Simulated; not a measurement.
Results of a calculation; reference values are marked as such.
Species: the rhenium ion Re4+. Configuration: [Xe] 4f14 5d2 6s1 (not the ground configuration).

Level of theory: Dirac Kohn-Sham, PBEsol, spin-unpolarised, spherical densities, finite nucleus; open shells are shared between the two j in proportion to 2j + 1; Fermi nuclear charge, rms radius 5.3698 fm (a radial shooting solver on a logarithmic mesh with Libxc functionals).

Energy parts (hartree):
| part | energy |
|---|---|
| total | -16706.4550 |
| kinetic | 18881.8916 |
| electron-nucleus | -41665.2167 |
| Hartree | 6403.2569 |
| exchange-correlation | -326.3867 |

Orbitals (lengths in bohr, moments of r in powers of bohr; r(90%) holds 90 % of the orbital's charge):
| orbital | occ. | eigenvalue (hartree) | r(90%) | small-component weight |
|---|---|---|---|---|
| 1s1/2 | 2 | -2629.607 | 0.0329 | 8.01e-02 |
| 2s1/2 | 2 | -457.1442 | 0.118 | 1.82e-02 |
| 2p1/2 | 2 | -437.6415 | 0.104 | 1.83e-02 |
| 2p3/2 | 4 | -384.7669 | 0.115 | 1.65e-02 |
| 3s1/2 | 2 | -107.2049 | 0.290 | 6.01e-03 |
| 3p1/2 | 2 | -98.47114 | 0.281 | 5.96e-03 |
| 3p3/2 | 4 | -86.98946 | 0.302 | 5.43e-03 |
| 3d3/2 | 4 | -72.27037 | 0.275 | 5.32e-03 |
| 3d5/2 | 6 | -69.77684 | 0.281 | 5.17e-03 |
| 4s1/2 | 2 | -23.78019 | 0.633 | 1.99e-03 |
| 4p1/2 | 2 | -20.13304 | 0.648 | 1.90e-03 |
| 4p3/2 | 4 | -17.45119 | 0.696 | 1.70e-03 |
| 4d3/2 | 4 | -11.45173 | 0.740 | 1.50e-03 |
| 4d5/2 | 6 | -10.95610 | 0.756 | 1.45e-03 |
| 5s1/2 | 2 | -4.89152 | 1.47 | 4.68e-04 |
| 5p1/2 | 2 | -3.76809 | 1.61 | 3.95e-04 |
| 4f5/2 | 6 | -3.39822 | 0.941 | 1.06e-03 |
| 5p3/2 | 4 | -3.34196 | 1.74 | 3.43e-04 |
| 4f7/2 | 8 | -3.30548 | 0.955 | 1.03e-03 |
| 5d3/2 | 0.8 | -1.81580 | 2.30 | 2.07e-04 |
| 5d5/2 | 1.2 | -1.76761 | 2.36 | 1.98e-04 |
| 6s1/2 | 1 | -1.51387 | 3.31 | 1.07e-04 |

The highest occupied level is 6s1/2 at -41.194 eV. The density falls to 0.001 e/bohr^3 at r = 3.54 bohr.

The calculation behind this took 0.22 s of wall time on one thread (processor not recorded).
